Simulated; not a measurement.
Excited configurations of the francium ion Fr3+: one electron is placed in a higher orbital outside [Hg] 6p3. The ground configuration is [Hg] 6p4. All-electron calculation, Dirac Kohn-Sham, PBE, spin-unpolarised, spherical densities, point nucleus; open shells fill j = l - 1/2 first. Program: a radial shooting solver on a logarithmic mesh with Libxc functionals. Excitation = E - E(ground); binding = E(ion) - E, where the ion is the core of charge +4; n* = 4/sqrt(2 binding) in atomic units, and the quantum defect is n - n*.

outer orbital  excitation (eV)  binding (eV)     n*  quantum defect  eigenvalue (eV)  <r> (bohr)
5f5/2                   18.825        21.275  3.199           1.801          -16.234       2.187
6d3/2                   15.862        24.238  2.997           3.003          -20.451       2.883
6f5/2                   27.970        12.130  4.236           1.764          -10.358       5.341
7s1/2                   16.602        23.497  3.044           3.956          -20.639       3.631
7d3/2                   26.869        13.231  4.056           2.944          -11.622       5.689
7f5/2                   31.960         8.139  5.172           1.828           -7.105       8.776

Estimate the row for 7p1/2.

Answer. excitation (eV) 20.511; binding (eV) 19.589; n* 3.334; quantum defect 3.666; eigenvalue (eV) -17.161; <r> (bohr) 4.123. The Delta-SCF ionisation energy is 40.100 eV (NIST Atomic Spectra Database: 39 eV, theoretical). Self-interaction in the functional shifts the binding energies and quantum defects, so they are the method's values and not measured ones. Spin polarisation and multiplet splitting are left out, so open shells lie too high by an amount that depends on their filling.

Beside tabulated values, note that spin-unpolarised runs miss the spin-polarisation part of the exchange energy of open shells.

Cost: 9 timed runs behind this took 0.2 to 0.23 s of wall time each (median 0.22 s), on one thread (processor not recorded).
